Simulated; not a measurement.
Species: Cn. Configuration: [Rn] 5f14 6d10 7s1.5 7p0.5 (fractional occupations, a model configuration).

All-electron calculation, non-relativistic Kohn-Sham, r2SCAN, spin-unpolarised, spherical densities, point nucleus; meta-GGA in the generalised Kohn-Sham scheme; relativity is left out, which matters for an element this heavy. Program: a radial shooting solver on a logarithmic mesh with Libxc functionals.

Energy parts (hartree):
part                       energy
total                 -40943.5242
kinetic                40936.8488
electron-nucleus      -97045.4247
Hartree                15766.1779
exchange-correlation    -601.1262

Orbitals (lengths in bohr, moments of r in powers of bohr; r(90%) holds 90 % of the orbital's charge):
orbital  occ.  eigenvalue (hartree)  r(90%)      <r^2>       <r^4>
1s          2             -5558.753  0.0240  0.0002429   1.484e-07
2s          2             -1005.063  0.0857   0.003675  0.00002250
2p          6             -978.3577  0.0759   0.002686  0.00001380
3s          2             -271.2669   0.200    0.02149   0.0006808
3p          6             -257.6625   0.193    0.01943   0.0005795
3d         10             -232.2503   0.171    0.01445   0.0003557
4s          2             -76.71340   0.401    0.09007     0.01138
4p          6             -69.98524   0.401    0.08875     0.01126
4d         10             -57.35072   0.397    0.08428     0.01064
4f         14             -39.59526   0.378    0.07170    0.008543
5s          2             -18.85174   0.776     0.3422      0.1614
5p          6             -15.88518   0.799     0.3598      0.1811
5d         10             -10.49427   0.857     0.4037      0.2369
5f         14              -3.60479    1.02     0.5350      0.4685
6s          2              -2.99519    1.65      1.520       3.268
6p          6              -2.01769    1.81      1.799       4.725
6d         10              -0.49790    2.48      3.168       17.43
7s        1.5              -0.19840    5.05      13.11       278.8
7p        0.5              -0.06038    7.16      25.14        1154

The highest occupied level is 7p at -1.643 eV. Summed over all electrons, <r^2> = 95.00 bohr^2, which gives a Langevin (diamagnetic) susceptibility term of -75.2 x 10^-6 cm^3/mol.

Run time: the calculation behind this took 0.21 s (wall time) on one thread (processor not recorded).
